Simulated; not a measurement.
Spin states of [NbF4]+ ([F][Nb+]([F])([F])[F]). Each multiplicity (1, 3) was relaxed separately from this start (or a copy with other small noise):

```xyz
5

Nb    -0.0127    -0.0172    -0.0159
F      1.1438     0.8572    -1.0666
F      0.8172    -1.1214     1.0651
F     -1.0690    -0.9172    -0.9424
F     -0.8793     1.1986     0.9598
```

Charge 1. Energies are electronic, without zero-point terms. Only these multiplicities were tried. The multiplicity alone is fixed; the spatial state is the one that the search reached.

Question: What spin state does PBE/def2-TZVP with def2 ECPs (unrestricted) prefer here?

Answer: Singlet < triplet. The singlet lies lowest; the triplet follows 118.1 kcal/mol above it.

```csv
state,ΔE (kcal/mol),<S²>,point group,bonding,Hessian
singlet,0.0,0.00,Td,"same bonds, tetrahedral",minimum
triplet,118.1,2.00,C2v,"same bonds, four-coordinate with largest angles of 122° and 115°",minimum
```

- singlet: distances Nb1–F2 1.805 Å, Nb1–F3 1.805 Å, Nb1–F4 1.805 Å, Nb1–F5 1.805 Å; angles at Nb1 109, 109, 109, 109, 109, 109°.
- triplet: distances Nb1–F2 1.989 Å, Nb1–F3 1.989 Å, Nb1–F4 1.809 Å, Nb1–F5 1.809 Å; angles at Nb1 60, 115, 115, 115, 115, 122°.

Spin–orbit coupling is left out, which matters for heavy atoms.
